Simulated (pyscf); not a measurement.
H₃Si–Si•(SiH₃)–SiH₃ + germane (GeH₄) → H₃Si–SiH(SiH₃)–SiH₃ + GeH₃•, a hydrogen abstraction (doublet surface; Ge–H broken, H–Si formed). Optimised with ωB97X-D3(BJ)/def2-SVP in PySCF. Energies in eV from the separated reactants.

Small-basis levels: PySCF, no dispersion term, spherical d functions. AM1 to PM7: differences of heats of formation from MOPAC, which are fitted to 298 K values and so differ in kind from electronic energies by zero-point and thermal terms. Open shells are spin-unrestricted. 

```tsv
level	barrier	reaction energy
HF/3-21G	0.62	+0.15
HF/6-31G*+LANL2DZ	0.70	-0.05
MP2/6-31G*+LANL2DZ	0.40	-0.08
BP86/6-31G*+LANL2DZ	0.13	+0.08
PBE/6-31G*+LANL2DZ	0.06	+0.05
M06-2X/6-31G*+LANL2DZ	(withheld)	+0.17
AM1	-0.47	-0.30
PM7	0.02	+0.37
ωB97M-D3(BJ)/def2-TZVP	(withheld)	+0.03
```

Q: Fill in the missing entries.

A: 
- M06-2X/6-31G*+LANL2DZ, barrier: 0.28
- ωB97M-D3(BJ)/def2-TZVP, barrier: 0.29

Against the last row the barrier differs most at AM1 (by -0.76 eV). At AM1, PM7 this geometry lies under one side, so the entry may be no barrier of that level: it is a single point on another level's saddle. ωB97M-D3(BJ)/def2-TZVP has limits of its own. One saddle was located; it need not be the lowest between these sides. The angle at the transferred H is 179°. In the def2 sets elements up to Kr have no core potential.
